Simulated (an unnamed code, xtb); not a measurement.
One start relaxed at several levels (xtb for GFN2-xTB, else the unnamed code in def2-TZVP; the unnamed code runs restricted): C5H10Si, drawn as C[C@@H]1C(=[SiH2])[C@@H]1C.

```xyz
16

Si     0.9744     1.8765    -1.4528
C      0.9209    -1.5279     0.3489
C     -1.1412     0.3367     1.3740
C     -1.1054    -0.0144    -0.1171
C      0.1037     0.5830    -0.8517
C     -0.1037    -0.9202    -0.6151
H      0.4702     3.2459    -1.2745
H      2.2440     1.6423    -2.1564
H      1.6856    -2.0762    -0.2393
H      0.4136    -2.2493     1.0229
H      1.4472    -0.7622     0.9576
H     -0.1610     0.6920     1.7572
H     -1.4644    -0.5511     1.9567
H     -1.8808     1.1486     1.5338
H     -2.0472     0.0526    -0.7016
H     -0.3559    -1.4767    -1.5424
```
Charge 0, spin multiplicity 1.

Bonds are judged by distance (1.2 times the sum of covalent radii, 1.32 for bridging hydrogen, 1.5 where pieces are held stiffly; atoms across a flat four-ring of two O, N, S or halogen bridges, and doubly bridged s-block atoms, are not joined).

```csv
level,first stationary point,lowering from it (kcal/mol),final structure,point group,C–C bonds (Å),C–Si bonds (Å),C–H bonds (Å),lowest mode (cm⁻¹),"rough cost (core-s, shared machine)"
GFN2-xTB,minimum,0.0,same bonds,Cs,1.485 to 1.512,1.739,1.086 to 1.090,79,-
PBE,minimum,0.0,same bonds,Cs,1.486 to 1.524,1.702,1.097 to 1.102,116,300
B3LYP (VWN5),minimum,0.0,same bonds,Cs,1.483 to 1.517,1.690,1.089 to 1.094,125,600
```

GFN2-xTB: Another start of this set ends 28.7 kcal/mol lower at this level (C[SiH]1CC=CC1; Cs).
PBE: Another start of this set ends 58.3 kcal/mol lower at this level (C[SiH]1CC=CC1; Cs).
B3LYP (VWN5): Another start of this set ends 61.1 kcal/mol lower at this level (C[SiH]1CC=CC1; Cs).
